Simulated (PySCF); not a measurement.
**Question.** Write Cartesian coordinates for `CCC[AsH]CCC` as optimised with PBE0-D3(BJ)/def2-SVP.

**Answer.** 
```
atom  x, y, z in Å
C1    -3.603   -0.344    0.020
C2    -2.154   -0.205    0.465
C3    -1.419    0.927   -0.240
As4    0.434    1.147    0.418
C5     1.220   -0.423   -0.510
C6     2.721   -0.313   -0.753
C7     3.554   -0.191    0.514
H8    -3.670   -0.542   -1.062
H9    -4.171    0.578    0.220
H10   -4.110   -1.169    0.542
H11   -2.116   -0.042    1.557
H12   -1.625   -1.157    0.288
H13   -1.406    0.766   -1.330
H14   -1.935    1.886   -0.062
H15    0.846    2.141   -0.667
H16    1.004   -1.301    0.122
H17    0.681   -0.566   -1.459
H18    2.921    0.549   -1.414
H19    3.050   -1.203   -1.318
H20    4.630   -0.157    0.284
H21    3.382   -1.047    1.186
H22    3.307    0.721    1.081
```

Any rigid rotation of these coordinates is as good. Atoms count from 1 in this order. All 4 C–C bonds measure 1.522 to 1.524 Å. Of the pairs four or more bonds apart, As4···H22 is among the closest relative to their van der Waals radii: 2.98 Å, 98 % of the sum of Bondi's values. As4 (arsenic bonded to 2 C and H) is pyramidal (angles 97.4°, 95.1° and 94.3°, sum 286.8°, 0.93 Å off the plane of its three neighbours).

Bonds between heavy atoms (Å): C1–C2 1.522, C2–C3 1.523, C3–As4 1.979, As4–C5 1.986, C5–C6 1.524, C6–C7 1.522.

Level of theory: PBE0-D3(BJ)/def2-SVP geometry optimisation, gas phase in PySCF 2.14.0.

Point group: C1 (no symmetry element, even within 0.4 Å). No frequency check. The numbers are those of one conformer (C1–C2–C3–As4 177°, C2–C3–As4–C5 76°, C3–As4–C5–C6 156°, As4–C5–C6–C7 61°).

The PBE0-D3(BJ)/def2-SVP geometry optimisation behind this (22 atoms in its input) took 2.8 min on one thread (processor not recorded).
